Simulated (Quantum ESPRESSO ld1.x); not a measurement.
The numbers below are computed, except where a source is named.
Question: The aim is neutral polonium in [Hg] 6p4. This ld1.x (Quantum ESPRESSO 7.5) run was made with `OMP_NUM_THREADS=1 ld1.x < ld1.in > ld1.out`. Can the result be used? Name any fault.

```
 &input
    zed=84.0,
    iswitch=1,
    rel=0,
    dft='BLYP',
    config='[Hg] 6p4 3f1',
    verbosity='high',
    prefix='ld1',
    max_out_wfc=37,
    file_charge='ld1.rho',
 /
```

Output (excerpt):

```
     Program LD1 v.7.5 starts

 %%%%%%%%%%%%%%%%%%%%%%%%%%%%%%%%%%%%%%%%%%%%%%%%%%%%%%%%%%%%%%%%%%%%%%%%%%%%%%
     Error in routine el_config (16):
     main/angular quantum number mismatch
 %%%%%%%%%%%%%%%%%%%%%%%%%%%%%%%%%%%%%%%%%%%%%%%%%%%%%%%%%%%%%%%%%%%%%%%%%%%%%%

     stopping ...
```

Answer: No (refused). The line at issue: config='[Hg] 6p4 3f1'. The program stops in el_config with "main/angular quantum number mismatch": l must be smaller than n. The sound input gives -20681.118 hartree.
